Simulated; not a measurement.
V(en)(acac)2 (C₁₂H₂₂N₂O₄V) was relaxed with PBE-D4 (def2-SVP) in these states: charge +1 triplet, charge -1 quintet, neutral doublet, neutral quartet. The geometries follow in no particular order.

A:

| atom | x (Å) | y (Å) | z (Å) |
| --- | --- | --- | --- |
| V1 | -0.158 | 0.007 | 0.383 |
| N2 | -2.041 | -0.356 | 1.430 |
| C3 | -1.779 | -0.475 | 2.884 |
| C4 | -0.765 | 0.591 | 3.282 |
| N5 | 0.444 | 0.429 | 2.441 |
| H6 | -2.698 | 0.414 | 1.237 |
| H7 | -2.471 | -1.215 | 1.060 |
| H8 | -2.702 | -0.389 | 3.495 |
| H9 | -1.356 | -1.486 | 3.061 |
| H10 | -1.175 | 1.601 | 3.077 |
| H11 | -0.542 | 0.537 | 4.369 |
| H12 | 1.037 | -0.338 | 2.791 |
| H13 | 1.022 | 1.281 | 2.453 |
| O14 | -1.028 | -0.186 | -1.315 |
| C15 | -1.265 | 0.707 | -2.229 |
| C16 | -1.727 | 0.172 | -3.553 |
| C17 | -1.132 | 2.092 | -2.000 |
| C18 | -0.796 | 2.648 | -0.746 |
| C19 | -0.756 | 4.136 | -0.541 |
| O20 | -0.527 | 1.923 | 0.294 |
| H21 | -1.949 | 0.973 | -4.281 |
| H22 | -0.947 | -0.497 | -3.972 |
| H23 | -2.632 | -0.454 | -3.408 |
| H24 | -1.378 | 2.777 | -2.821 |
| H25 | -1.088 | 4.698 | -1.432 |
| H26 | 0.281 | 4.444 | -0.288 |
| H27 | -1.388 | 4.414 | 0.328 |
| O28 | 0.141 | -1.905 | 0.641 |
| C29 | 1.055 | -2.660 | 0.117 |
| C30 | 0.863 | -4.141 | 0.282 |
| C31 | 2.184 | -2.140 | -0.553 |
| C32 | 2.459 | -0.762 | -0.665 |
| C33 | 3.727 | -0.263 | -1.295 |
| O34 | 1.659 | 0.157 | -0.214 |
| H35 | 1.719 | -4.727 | -0.097 |
| H36 | 0.695 | -4.382 | 1.352 |
| H37 | -0.055 | -4.454 | -0.259 |
| H38 | 2.929 | -2.848 | -0.939 |
| H39 | 4.386 | -1.084 | -1.630 |
| H40 | 4.275 | 0.379 | -0.575 |
| H41 | 3.478 | 0.383 | -2.163 |

B:

Cartesian coordinates in Å:
```
V 0.0048 0.0911 0.0278
N 0.0542 2.1206 -0.8271
C -0.2217 3.0897 0.2470
C 0.5255 2.6644 1.5106
N 0.1264 1.2930 1.8698
H 0.9714 2.2778 -1.2661
H -0.6634 2.1544 -1.5613
H 0.0440 4.1373 -0.0215
H -1.3148 3.0576 0.4346
H 1.6155 2.6376 1.3050
H 0.3538 3.4042 2.3251
H -0.7839 1.2660 2.3485
H 0.8221 0.8427 2.4768
O 0.1857 -0.6188 -1.7129
C 1.2496 -0.9326 -2.4063
C 0.9860 -1.4928 -3.7801
C 2.5606 -0.7593 -1.9090
C 2.8630 -0.2269 -0.6407
C 4.2874 -0.0651 -0.1725
O 1.9447 0.1861 0.1979
H 1.9222 -1.6926 -4.3353
H 0.4103 -2.4418 -3.7075
H 0.3595 -0.7945 -4.3762
H 3.3989 -1.0408 -2.5626
H 5.0219 -0.3790 -0.9385
H 4.4617 -0.6652 0.7476
H 4.4909 0.9933 0.1035
O -1.9112 0.4507 -0.0040
C -2.8893 -0.2691 0.4882
C -4.2772 0.2625 0.2318
C -2.6770 -1.4436 1.2359
C -1.4040 -1.9897 1.5138
C -1.2359 -3.2419 2.3349
O -0.2948 -1.4468 1.0821
H -5.0606 -0.3524 0.7144
H -4.3695 1.3089 0.5984
H -4.4813 0.2969 -0.8609
H -3.5573 -1.9588 1.6467
H -2.2032 -3.6270 2.7101
H -0.5649 -3.0571 3.2017
H -0.7500 -4.0391 1.7303
```

C:

```xyz
41

V    -0.048   -0.062   -0.069
N    -1.865   -1.309   -0.187
C    -2.102   -1.616   -1.608
C    -0.771   -1.953   -2.284
N     0.154   -0.815   -2.133
H    -1.729   -2.160    0.376
H    -2.647   -0.783    0.224
H    -2.828   -2.446   -1.769
H    -2.529   -0.703   -2.072
H    -0.307   -2.820   -1.769
H    -0.948   -2.245   -3.344
H    -0.058   -0.055   -2.794
H     1.131   -1.098   -2.283
O    -0.491    0.389    1.811
C    -0.240   -0.343    2.844
C    -0.712    0.223    4.165
C     0.427   -1.594    2.816
C     0.974   -2.217    1.667
C     1.714   -3.530    1.801
O     0.914   -1.729    0.471
H    -0.588   -0.485    5.007
H    -0.147    1.152    4.397
H    -1.780    0.519    4.088
H     0.562   -2.110    3.777
H     1.636   -3.966    2.815
H     2.791   -3.380    1.564
H     1.330   -4.263    1.059
O    -1.182    1.393   -0.839
C    -0.752    2.493   -1.366
C    -1.818    3.406   -1.932
C     0.609    2.881   -1.412
C     1.699    2.153   -0.873
C     3.095    2.733   -0.943
O     1.612    0.998   -0.301
H    -1.395    4.273   -2.476
H    -2.485    2.838   -2.615
H    -2.462    3.787   -1.109
H     0.837    3.852   -1.876
H     3.145    3.665   -1.537
H     3.792    1.984   -1.374
H     3.463    2.946    0.084
```

D:

```xyz
41

V    -0.148   -0.104    0.226
N    -0.206   -0.101   -1.989
C     0.701    0.950   -2.452
C     1.986    0.921   -1.617
N     1.655    1.111   -0.204
H     0.053   -1.055   -2.286
H    -1.182    0.076   -2.250
H     0.959    0.885   -3.538
H     0.182    1.917   -2.278
H     2.447   -0.086   -1.703
H     2.711    1.671   -2.021
H     1.419    2.081    0.055
H     2.390    0.766    0.423
O    -1.744   -1.256    0.166
C    -1.771   -2.445   -0.395
C    -3.155   -3.014   -0.613
C    -0.622   -3.186   -0.790
C     0.734   -2.821   -0.596
C     1.837   -3.787   -0.973
O     1.145   -1.680   -0.092
H    -3.135   -4.013   -1.096
H    -3.702   -3.106    0.356
H    -3.778   -2.332   -1.240
H    -0.806   -4.178   -1.237
H     1.456   -4.715   -1.445
H     2.433   -4.073   -0.074
H     2.567   -3.308   -1.670
O    -1.084    1.722    0.002
C    -0.911    2.698    0.863
C    -1.487    4.032    0.438
C    -0.252    2.578    2.112
C     0.249    1.384    2.703
C     0.865    1.418    4.083
O     0.227    0.198    2.136
H    -1.273    4.846    1.162
H    -1.095    4.336   -0.563
H    -2.593    3.961    0.312
H    -0.174    3.497    2.718
H     0.873    2.437    4.522
H     1.914    1.035    4.066
H     0.315    0.742    4.779
```

Task: Judge from the bond lengths which geometry belongs to which state (an estimate).

Result: A is the charge +1 triplet (V1–O20 1.953 Å, V1–O28 1.953 Å, V1–O34 1.918 Å); B is the neutral doublet (V1–O20 1.950 Å, V1–O28 1.950 Å, V1–O34 1.888 Å); C is the neutral quartet (V1–O20 1.999 Å, V1–O28 1.998 Å, V1–O34 1.983 Å); D is the charge -1 quintet (V1–O20 2.064 Å, V1–O28 2.063 Å, V1–O34 1.970 Å).

At PBE-D4/def2-SVP the charge 0 doublet is spin-contaminated (final ⟨S²⟩ up to 1.03, 0.75 for a pure state). At PBE-D4/def2-SVP the highest occupied level of the relaxed charge -1 quintet lies above zero (up to 2.37 eV). By energy differences, losing it releases 0.41 eV (each at its own geometry, to the charge 0 quartet, at PBE0-D4/def2-TZVP). At PBE0-D4/def2-TZVP a quartet lies 0.72 eV below the neutral doublet.

Run times: 4 timed runs behind this (PBE-D4/def2-SVP relaxation; inputs of 41 atoms) took 88 s to 1.9 min of wall time each, on one NVIDIA H100 GPU, with 2 threads of AMD EPYC 7R13. Launch command: `dft run in.yaml --threads 2 --pin off --events-out ev --progress --plain --max-ram 32768MiB --backend cuda --devices 0, --max-vram 18GiB`. The hosts and some GPUs were shared, so the times are rough. The program was a development build.
